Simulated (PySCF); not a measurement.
## Si3GeH13N3O

Si3GeH13N3O is a molecule, neutral, singlet. The structure, one conformer, was relaxed in the gas phase by PBE0-D3(BJ)/def2-SVP. No frequency run checks that it is a minimum.

SMILES: [OH][Ge]([NH][SiH3])([NH][SiH3])[NH][SiH3]

| atom | x (Å) | y (Å) | z (Å) |
| --- | --- | --- | --- |
| Ge1 | -0.739 | 0.310 | 0.036 |
| N2 | -0.564 | -0.760 | 1.499 |
| Si3 | -0.142 | -0.243 | 3.109 |
| N4 | -1.114 | -0.755 | -1.386 |
| Si5 | -0.366 | -0.547 | -2.949 |
| N6 | 0.733 | 1.269 | -0.421 |
| Si7 | 2.390 | 0.764 | -0.273 |
| O8 | -1.921 | 1.590 | 0.358 |
| H9 | -0.401 | -1.735 | 1.262 |
| H10 | -0.806 | -1.121 | 4.122 |
| H11 | -0.619 | 1.162 | 3.260 |
| H12 | 1.331 | -0.280 | 3.381 |
| H13 | -1.860 | -1.437 | -1.306 |
| H14 | -1.012 | -1.540 | -3.862 |
| H15 | 1.104 | -0.818 | -2.919 |
| H16 | -0.563 | 0.822 | -3.517 |
| H17 | 0.536 | 2.255 | -0.575 |
| H18 | 3.085 | 1.362 | 0.912 |
| H19 | 2.379 | -0.721 | -0.115 |
| H20 | 3.177 | 1.133 | -1.490 |
| H21 | -2.779 | 1.252 | 0.633 |

Shieldings: GIAO PBE0/pcSseg-1. Shifts are against computed references at the same level: H TMS (σ 31.27 ppm), Si TMS (σ 352.0 ppm). Core levels by delta-SCF with SCAN, pcX-2 on the ionised atom and pcseg-1 elsewhere, spin-free X2C (2p3/2 is the spin-free 2p value less a third of a first-order spin-orbit splitting); from the vacuum level, for chosen atoms.

Give the NMR and core-level values of the distinct atoms.


```tsv
atoms	bonded to	σ (ppm)	δ (ppm)	core level (eV)
Ge1	3 N + 1 O	1297.1	-	-
N2	1 Ge + 1 Si + 1 H	241.2	-	1s 404.07
Si3	1 N + 3 H	406.7	-54.7	2p3/2 106.94
N4	1 Ge + 1 Si + 1 H	246.1	-	1s 403.99
Si5	1 N + 3 H	406.6	-54.6	-
N6	1 Ge + 1 Si + 1 H	251.8	-	1s 404.01
Si7	1 N + 3 H	405.1	-53.1	-
O8	1 Ge + 1 H	283.6	-	1s 537.86
H9	1 N	31.37	-0.10	-
H10 H11 H12	1 Si	26.53	4.73	-
H13	1 N	31.27	0.00	-
H14 H15 H16	1 Si	26.60	4.67	-
H17	1 N	31.17	0.10	-
H18 H19 H20	1 Si	26.48	4.78	-
H21	1 O	30.73	0.53	-
```

Values are those of this one static structure, with the three H of a rotating XH3 group averaged; atoms that internal rotation interchanges would show their mean in an NMR spectrum.

By CAM-B3LYP/def2-SVPD (TDDFT singlets, Tamm-Dancoff triplets, ionisation by delta-SCF), where does absorption start, and what does vertical ionisation take?

The lowest singlet lies at 6.21 eV (f 0.010), the strongest of the first 6 at 7.50 eV (f 0.042), the lowest triplet at 5.88 eV; vertical ionisation takes 9.34 eV.

Shieldings and excitations lack spin-orbit coupling, which matters at and next to atoms heavier than Zn.

The 3 runs behind this took 17 min in all, one thread each of Arm Neoverse V1 on a shared host, launched as `OMP_NUM_THREADS=1 python cluster_run.py task.json out`.
